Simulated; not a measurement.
A set of 12 reactions (redistribution), with CCSD(T)/CBS values in kJ/mol:

| reaction | ΔE |
| --- | --- |
| `CC[O][SbH][CH3]` + `[SiH3]O[SiH2]S` → `CC[O][SbH][SiH3]` + `CO[SiH2]S` | 169.0 |
| `Cl[SiH2][NH][GeH2][Cl]` + `CC(=N)[SeH]` → `N=C([SeH])[SiH2]Cl` + `C[NH][GeH2][Cl]` | 133.5 |
| `C[B]([SiH3])[SnH3]` + `FBO[SiH3]` → `C[B](F)[SnH3]` + `[SiH3]BO[SiH3]` | 24.9 |
| `CS[SiH2]BO` + `Cl[CH2][GeH3]` → `OBCCl` + `CS[SiH2][GeH3]` | -82.2 |
| `Cl[SiH2][NH][GeH2][Cl]` + `C#[C][GeH2][F]` → `F[SiH](Cl)[NH][GeH2][Cl]` + `C#[C][GeH3]` | -97.6 |
| `[MgH][Cl]` + `CO[SiH](N)O` → `[OH][MgH]` + `CO[SiH](N)Cl` | 81.6 |
| `[CH3][Al]([OH])[Br]` + `[NH2][Al]([OH])[CH]=O` → `[OH][Al]([OH])[Br]` + `[CH3][Al]([NH2])[CH]=O` | 11.8 |
| `C[Si](N)(O)F` + `BS[SiH2]C` → `BS[Si](N)(O)F` + `C[SiH2]C` | 10.5 |
| `[SiH3][SnH]([Cl])[Cl]` + `O[SiH2]PO` → `O[SiH2]P[SiH3]` + `[OH][SnH]([Cl])[Cl]` | -51.2 |
| `[SiH3][SnH]([Cl])[Cl]` + `CBC(F)Cl` → `[SiH3][Sn]([Cl])([Cl])[Cl]` + `CBCF` | -142.1 |
| `C[Si](N)(O)F` + `OB[SiH](F)[AlH2]` → `C[Si](N)(F)BO` + `O[SiH](F)[AlH2]` | 21.3 |
| `BO[SiH](C)Br` + `[CH3][GeH2][F]` → `C[SiH](C)Br` + `B[O][GeH2][F]` | 51.3 |

Computed with an electronic-structure code on PBE0-D4/def2-TZVP structures; ΔE is electronic, products minus reactants. CCSD(T)/CBS adds triple-zeta CCSD(T) − MP2 to the extrapolated MP2 energy (def2 sets, frozen cores). This one scheme is used for every species. DFT in def2-TZVPP. B3LYP here is the variant with VWN-RPA as its local correlation; programs differ in this. def2 core potentials past Kr. For Br, Ge, Mg, Sb, Se, Sn outer-core shells are correlated without core-valence functions, which leaves a few kJ/mol of doubt a bond. Scalar relativity is left out up to krypton. One conformer a species, not always the lowest. Close contacts that the SMILES don't draw, and that count in the energies: Cl···B 2.39 Å in `CBC(F)Cl`.

**Question.** Give the mean, mean absolute and largest difference (level minus CCSD(T)/CBS, kJ/mol) for: PBE-D4, r2SCAN-D4, PBE0-D4, B3LYP-D4, ωB97X-V, ωB97M-V, B3LYP, SCS-MP2/def2-TZVPP, HF/def2-QZVPP, MP2/def2-QZVPP, SCS-MP2/def2-QZVPP, HF/CBS(def2), MP2/CBS(def2), CCSD/CBS(def2). (An estimate is asked.)

**Answer.** The calculation gave: 
| level | mean | mean absolute | largest |
| --- | --- | --- | --- |
| PBE-D4 | -3.0 | 8.1 | -28.5 |
| r2SCAN-D4 | -0.4 | 4.0 | -10.9 |
| PBE0-D4 | -1.3 | 5.3 | -20.6 |
| B3LYP-D4 | -0.5 | 3.8 | 11.4 |
| ωB97X-V | -0.3 | 3.5 | -8.8 |
| ωB97M-V | 0.2 | 2.9 | 7.7 |
| B3LYP | 0.0 | 5.3 | -15.8 |
| SCS-MP2/def2-TZVPP | 1.4 | 3.1 | 7.2 |
| HF/def2-QZVPP | 4.3 | 8.1 | 25.4 |
| MP2/def2-QZVPP | 0.2 | 3.0 | 9.6 |
| SCS-MP2/def2-QZVPP | 0.9 | 2.8 | 7.9 |
| HF/CBS(def2) | 4.3 | 8.1 | 25.4 |
| MP2/CBS(def2) | -0.2 | 3.4 | 9.4 |
| CCSD/CBS(def2) | 0.7 | 1.6 | -4.8 |

The largest T1 diagnostic in the set is 0.014, for `[NH2][Al]([OH])[CH]=O` (customary mark 0.02).

CCSD(T)/CBS is a level of theory with its own doubt, and the functionals carry their triple-zeta basis error, so these figures describe this set and don't rank the functionals.

Wall-clock times of runs on species here (3 to 14 atoms): PBE-D4/def2-TZVPP single point (45 runs), 0.4 to 6 s each on 2 to 4 threads, plus one NVIDIA H100 GPU for 5 of the runs; B3LYP-D4/def2-TZVPP single point (45 runs), 0.5 to 8.6 s each on 2 to 4 threads, plus one NVIDIA H100 GPU for 5 of the runs; wB97X-V/def2-TZVPP single point (45 runs), 1.2 to 13 s each on 2 to 4 threads, plus one NVIDIA H100 GPU for 5 of the runs; wB97M-V/def2-TZVPP single point (45 runs), 1.6 to 18 s each on 2 to 4 threads, plus one NVIDIA H100 GPU for 5 of the runs; PBE0-D4/def2-TZVP relaxation (45 runs), 1.7 s to 2.3 min each on 2 to 4 threads, plus one NVIDIA H100 GPU for 6 of the runs; PBE0-D4/def2-TZVP vibrational analysis (31 runs), 3.8 s to 3.4 min each on 2 to 4 threads, plus one NVIDIA H100 GPU for one of the runs. They ran on various AMD EPYC, Arm Neoverse and Intel Xeon processors (where recorded). Some hosts and some GPUs were shared, so the times are rough. The program was a development build.
